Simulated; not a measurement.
A set of 12 reactions (redistribution), with CCSD(T)/CBS values in kJ/mol:

| reaction | ΔE |
| --- | --- |
| `NB(F)[SiH3]` + `C[SiH2]O[SiH3]` → `C[SiH2]OB(N)F` + `[SiH3][SiH3]` | -42.1 |
| `[F][Zn][CH2]Cl` + `FC[SiH2]Br` → `F[CH2][Zn][F]` + `ClC[SiH2]Br` | 3.2 |
| `N=[CH][AlH][F]` + `[SiH3]C[SiH]1CC1` → `N=[CH][AlH][CH2][SiH3]` + `F[SiH]1CC1` | 59.4 |
| `N=[CH][AlH][F]` + `C[Si]1(Cl)C[SiH2]1` → `[CH3][AlH][CH]=N` + `F[Si]1(Cl)C[SiH2]1` | 44.7 |
| `N[SiH](O)[SiH2]F` + `[CH3][Y]([F])[F]` → `O[SiH](F)[SiH2]F` + `[CH3][Y]([NH2])[F]` | 45.6 |
| `O=C[SiH2]CS` + `C[SiH](O)F` → `C[SiH2]C=O` + `O[SiH](F)CS` | 4.3 |
| `O[SiH2]C#C[SiH3]` + `Cl[SiH](Cl)[O][GeH3]` → `O[SiH2][SiH](Cl)Cl` + `[SiH3]C#C[O][GeH3]` | 254.7 |
| `[SiH3][O][Al]([SH])[Cl]` + `O[SiH]([SiH3])[GaH2]` → `[SiH3][O][Al]([Cl])[GaH2]` + `O[SiH]([SiH3])S` | 23.7 |
| `[Cl][Hf]([Cl])([Cl])[Br]` + `[OH][Hf]([F])([SH])[Cl]` → `[SH][Hf]([Cl])([Cl])[Cl]` + `[OH][Hf]([F])([Cl])[Br]` | -2.1 |
| `C[SiH2][Se][Se]C` + `CC[SiH2]F` → `C[Se][Se][SiH3]` + `CC[SiH](C)F` | -1.6 |
| `B[CH2][AlH2]` + `C[Se][SiH2]O` → `C[Se][AlH2]` + `BC[SiH2]O` | -40.3 |
| `BN(C)[SiH2]N` + `C[Si](O)(S)Cl` → `BN(C)[SiH2]S` + `C[Si](N)(O)Cl` | -2.6 |

Computed with an electronic-structure code on PBE0-D4/def2-TZVP structures; ΔE is electronic, products minus reactants. CBS: MP2 limit from def2 TZ/QZ plus the TZ coupled-cluster correction, frozen cores. This one scheme is used for every species. DFT in def2-TZVPP. B3LYP here is the variant with VWN-RPA as its local correlation; programs differ in this. def2 core potentials past Kr. For Br, Ga, Ge, Hf, Se, Y outer-core shells are correlated without core-valence functions, which leaves a few kJ/mol of doubt a bond. Scalar relativity is left out up to krypton. One conformer a species, not always the lowest. Close contacts that the SMILES don't draw, and that count in the energies: H···Si 1.62 Å in `C[Si]1(Cl)C[SiH2]1`.

Task: Give the mean, mean absolute and largest difference (level minus CCSD(T)/CBS, kJ/mol) for: r2SCAN-D4, B3LYP-D4, ωB97X-V, ωB97M-V, PBE, r2SCAN, B3LYP, MP2/def2-TZVPP, HF/def2-QZVPP, MP2/def2-QZVPP, SCS-MP2/def2-QZVPP, HF/CBS(def2), MP2/CBS(def2), CCSD/CBS(def2). (Estimate.)

Result: The calculation gave: 
| level | mean | mean absolute | largest |
| --- | --- | --- | --- |
| r2SCAN-D4 | -2.7 | 4.7 | -23.3 |
| B3LYP-D4 | -1.7 | 2.9 | -21.4 |
| ωB97X-V | -2.8 | 3.9 | -19.7 |
| ωB97M-V | -0.5 | 2.7 | -8.7 |
| PBE | -5.0 | 7.3 | -53.3 |
| r2SCAN | -3.0 | 4.7 | -23.5 |
| B3LYP | -3.3 | 3.8 | -22.9 |
| MP2/def2-TZVPP | 1.4 | 2.5 | 8.1 |
| HF/def2-QZVPP | -3.7 | 6.8 | -23.3 |
| MP2/def2-QZVPP | 2.0 | 2.3 | 10.1 |
| SCS-MP2/def2-QZVPP | 1.0 | 2.5 | 10.8 |
| HF/CBS(def2) | -3.7 | 6.9 | -23.3 |
| MP2/CBS(def2) | 2.1 | 2.3 | 10.2 |
| CCSD/CBS(def2) | -0.5 | 1.1 | 3.1 |

The largest T1 diagnostic in the set is 0.016, for `F[CH2][Zn][F]` (customary mark 0.02).

CCSD(T)/CBS is a level of theory with its own doubt, and the functionals carry their triple-zeta basis error, so these figures describe this set and don't rank the functionals.

Wall-clock times of runs on species here (5 to 15 atoms): PBE0-D4/def2-TZVPP single point (47 runs), 1.3 to 6.5 s each on 2 to 4 threads, plus one NVIDIA H100 GPU for 2 of the runs; B3LYP-D4/def2-TZVPP single point (47 runs), 1.9 to 11 s each on 2 to 4 threads, plus one NVIDIA H100 GPU for 2 of the runs; B97M-V/def2-TZVPP single point (34 runs), 2.6 to 16 s each on 2 to 4 threads, plus one NVIDIA H100 GPU for one of the runs; MP2/def2-QZVPP single point (42 runs), 4.6 to 60 s each on 2 to 4 threads, plus one NVIDIA H100 GPU for 2 of the runs; PBE0-D4/def2-TZVP relaxation (47 runs), 6 to 75 s each on 2 to 4 threads, plus one NVIDIA H100 GPU for 3 of the runs; PBE0-D4/def2-TZVP vibrational analysis (34 runs), 20 s to 6.1 min each on 2 to 4 threads, plus one NVIDIA H100 GPU for 2 of the runs. They ran on various AMD EPYC, Arm Neoverse and Intel Xeon processors (where recorded). Some hosts and some GPUs were shared, so the times are rough. The program was a development build.
